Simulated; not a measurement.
The numbers below are computed, except where a source is named.
All-electron atom: Md V in [Xe] 4f14 5d10 5f11.25 6s1.75 6p6 (fractional occupations, a model configuration). Level of theory: Dirac Kohn-Sham, SOGGA, spin-unpolarised, spherical densities, point nucleus; open shells are shared between the two j in proportion to 2j + 1 (a radial shooting solver on a logarithmic mesh with Libxc functionals).

Radial electron density D(r) = 4 pi r^2 rho(r):

r (bohr),D(r) (e/bohr)
0.0005753,20.62
0.0006644,24.60
0.0007735,29.53
0.0008933,35.00
0.001032,41.33
0.001191,48.58
0.001387,57.30
0.001602,66.60
0.00185,76.89
0.002136,88.08
0.002487,100.7
0.002872,113.0
0.003317,125.5
0.003831,137.3
0.00446,148.6
0.005151,157.4
0.005948,163.5
0.00687,166.5
0.007997,165.9
0.009236,162.1
0.01067,156.1
0.01232,149.6
0.01423,144.6
0.01656,143.8
0.01913,148.8
0.02209,159.8
0.02551,174.8
0.0297,190.2
0.0343,199.1
0.03961,198.4
0.04575,188.3
0.05326,173.1
0.06151,163.8
0.07103,166.5
0.08203,180.4
0.0955,195.8
0.1103,196.6
0.1274,178.3
0.1471,150.4
0.1713,131.2
0.1978,133.2
0.2284,145.6
0.2638,147.8
0.3046,128.4
0.3546,93.90
0.4096,66.94
0.473,55.20
0.5463,53.50
0.636,51.38
0.7345,44.53
0.8482,35.25
0.9796,26.88
1.14,20.07
1.317,14.81
1.521,10.11
1.757,6.110
2.045,3.025
2.362,1.287
2.727,0.4475
3.15,0.1233
3.667,0.02338
4.235,0.003489
4.891,0.0003632

D(r) has 4 maxima, at r = 0.00727, 0.0366, 0.103, 0.249 bohr, and minima at 0.0158, 0.0640, 0.181 bohr, inside which lie 2.14, 10.72, 30.34 electrons.

The run behind this took 0.24 s of wall time on one thread (processor not recorded).
